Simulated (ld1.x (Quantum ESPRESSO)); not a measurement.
# Plane-wave convergence, RRKJ potential for In (Z = 49)

* Element: indium
* Generator: ld1.x (Quantum ESPRESSO) 7.5
* Type: norm-conserving RRKJ (Kleinman–Bylander form)
* Functional: PBE
* Relativity: scalar-relativistic
* Frozen core: [Ar] 3d10
* Valence charge: 21
* Reference configuration: 4s2 4p6 4d10 5s1 5p0 (charge +2)
* Partial waves: 4p (bound): rc 1.30 bohr; 4d (bound): rc 1.10 bohr; 4f channel at 0.2 Ry: rc 1.05 bohr; 4s (bound): rc 1.30 bohr
* Local potential: the s channel
* Core correction: Bessel-smoothed model core, default radius (core density twice the valence density)
* rho0: 0.02

Occupied shells without a wave of their own: 5s. They enter only through the test configuration that unscreens the potential, and ld1.x also counts them in the model core charge.

The pseudo-atom Hamiltonian at the reference potential is diagonalised in spherical Bessel functions j_l(qr) that vanish at 20 bohr, with q² up to the cutoff. All-electron valence levels (Ry): 4p -7.0700, 5p -1.1919, 4d -2.6849, 4s -10.1221, 5s -1.7398.

How do the lowest levels (Ry) of each channel move with the cutoff, and are there ghosts?

```csv
cutoff (Ry),p #1,p #2,d #1,f #1,f #2,s #1,s #2,s #3,Σ f·Δε (mRy)
8,-4.3171,-0.8762,-1.0371,-0.3025,-0.1713,-9.4284,-1.5962,-0.5819,34702.6
15,-6.2114,-1.0714,-1.4896,-0.3040,-0.1726,-9.8636,-1.8324,-0.6498,17706.0
21,-6.7550,-1.1466,-1.9291,-0.3046,-0.1730,-9.8776,-1.8906,-0.6695,9961.9
35,-7.0494,-1.2272,-2.4310,-0.3053,-0.1736,-10.0290,-1.8965,-0.6721,2868.4
45,-7.0520,-1.2352,-2.5842,-0.3056,-0.1738,-10.0950,-1.9040,-0.6735,1181.3
60,-7.0602,-1.2358,-2.6682,-0.3058,-0.1740,-10.1103,-1.9128,-0.6759,252.9
90,-7.0697,-1.2376,-2.6814,-0.3060,-0.1742,-10.1178,-1.9143,-0.6764,47.6
110,-7.0698,-1.2382,-2.6824,-0.3061,-0.1743,-10.1213,-1.9148,-0.6765,29.5
160,-7.0700,-1.2382,-2.6848,-0.3062,-0.1744,-10.1219,-1.9153,-0.6767,2.4
200,-7.0700,-1.2382,-2.6849,-0.3062,-0.1744,-10.1221,-1.9154,-0.6767,1.3
300,-7.0700,-1.2382,-2.6850,-0.3062,-0.1744,-10.1221,-1.9154,-0.6767,0.3
400,-7.0700,-1.2382,-2.6850,-0.3062,-0.1744,-10.1221,-1.9154,-0.6767,0.0
```

Result: no extra level below or beside the all-electron valence levels (p, d, f, s tested); 10 mRy is reached at 140 Ry and 1 mRy at 230 Ry.

The potential misses its own reference levels by up to 2.4 eV, so it is not fit for use. ld1.x takes every shell without a wave as core, so the model core holds the 5s electrons as well and exchange and correlation see them twice. This cancels in the reference configuration, but the file is broken for other ones, and its errors say nothing about a proper core correction. Its largest configuration-test error is -3867 meV.

Cost: the calculation behind this took 1.3 s of wall time on one thread (processor not recorded).
